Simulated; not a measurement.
Program: an electronic-structure code. Geometries: PBE0-D4/def2-TZVP. ΔE: electronic, gas phase. CCSD(T)/CBS is the MP2 limit (def2-TZVPP, def2-QZVPP) plus CCSD(T) − MP2 in def2-TZVPP, frozen cores. Functionals use def2-TZVPP. B3LYP here is the variant with VWN-RPA as its local correlation; programs differ in this. For Se, Ti outer-core shells are correlated without core-valence functions, which leaves a few kJ/mol of doubt a bond. Scalar relativity is left out up to krypton. One conformer a species, not always the lowest.

Reaction (substitution at a C–Se bond): `C[Se][Ti]([OH])([F])[F]` + `O[Si](O)(F)F` → `CO[Si](O)(F)F` + `[OH][Ti]([F])([F])[SeH]`

| level | ΔE (kcal/mol) | difference from CCSD(T)/CBS |
| --- | --- | --- |
| PBE-D4 | 11.9 | -0.6 |
| B2PLYP | 11.4 | -1.1 |
| r2SCAN | 11.5 | -1.0 |
| PBE0 | 11.2 | -1.3 |
| B3LYP | 10.0 | -2.5 |
| MP2/def2-TZVPP | 13.9 | 1.4 |
| CCSD(T)/def2-TZVPP | 11.8 | -0.7 |
| MP2/def2-QZVPP | 14.3 | 1.8 |
| HF/CBS(def2) | 6.8 | -5.7 |
| MP2/CBS(def2) | 14.7 | 2.2 |
| CCSD(T)/CBS | 12.5 | 0 |

Largest T1 diagnostic among the species: 0.023, so the coupled-cluster value is less sure than usual.

In def2-TZVPP, CCSD(T) changes the Hartree–Fock value by +4.8 kcal/mol (the triples alone add +0.9 kcal/mol) and MP2 changes it by +7.0 kcal/mol.

CCSD(T)/CBS has its own doubt, a few kJ/mol and more with outer-core shells, so smaller differences from it don't rank the levels.

Wall-clock times of runs on species here (7 to 10 atoms): PBE-D4/def2-TZVPP single point (4 runs), 2 to 4 s each on 2 to 4 threads, plus one NVIDIA H100 GPU for one of the runs; PBE0-D4/def2-TZVP vibrational analysis (2 runs), 2 to 2.1 min each on 2 to 4 threads. They ran on AMD EPYC 7R13 or Arm Neoverse V2 (where recorded). Some hosts and some GPUs were shared with other jobs. The program was a development build.
